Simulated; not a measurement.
`B[CH2][SnH2][CH3]` + H₂Se → `[CH3][SnH2][SeH]` + `BC`  (ligand exchange at the Sn–C bond)

Program: an electronic-structure code. Geometries: PBE0-D4/def2-TZVP. ΔE: electronic, gas phase. CCSD(T)/CBS is the MP2 limit (def2-TZVPP, def2-QZVPP) plus CCSD(T) − MP2 in def2-TZVPP, frozen cores. This one scheme is used for every species. Functionals use def2-TZVPP. B3LYP here is the variant with VWN-RPA as its local correlation; programs differ in this. Elements past krypton have def2 core potentials. For Se, Sn outer-core shells are correlated without core-valence functions, which leaves a few kJ/mol of doubt a bond. Scalar relativity is left out up to krypton. Each species was taken in one conformer, which may not be the lowest.

**Question.** Is it downhill or uphill in electronic energy at CCSD(T)/CBS, and by how much? (Estimate.)

**Answer.** The program gave: Downhill: ΔE = -15.5 kcal/mol.

**Question.** What do these levels give: PBE-D4, B3LYP-D4, ωB97X-V, CCSD/def2-TZVPP, SCS-MP2/def2-QZVPP, MP2/CBS(def2)? (An estimate is asked.)

**Answer.** The calculation gave: PBE-D4 -15.2, B3LYP-D4 -17.0, ωB97X-V -16.8, CCSD/def2-TZVPP -15.0, SCS-MP2/def2-QZVPP -15.9, MP2/CBS(def2) -15.7 kcal/mol.

Largest T1 diagnostic among the species: 0.012.

The D4 term adds +0.9 kcal/mol with B3LYP and +0.5 kcal/mol with PBE0; it sums over pairs of atoms, weighted by their polarisabilities, and B3LYP, whose exchange is more repulsive, gets the larger term. From PBE to PBE0 (25 % exact exchange), in def2-TZVPP and without D4, ΔE moves by −1.1 kcal/mol.

Wall times of runs on species here (3 to 13 atoms): PBE-D4/def2-TZVPP single point (4 runs), 0.8 to 3 s each; wB97X-V/def2-TZVPP single point (4 runs), 1.3 to 9 s each; PBE0-D4/def2-TZVP relaxation (4 runs), 3.7 s to 2.1 min each; CCSD(T)/def2-TZVPP single point (4 runs), 1.4 s to 4.3 min each. They ran on 2 to 4 threads of AMD EPYC 7R13 or Arm Neoverse V1 (where recorded). Some hosts were shared, and the program was a development build.
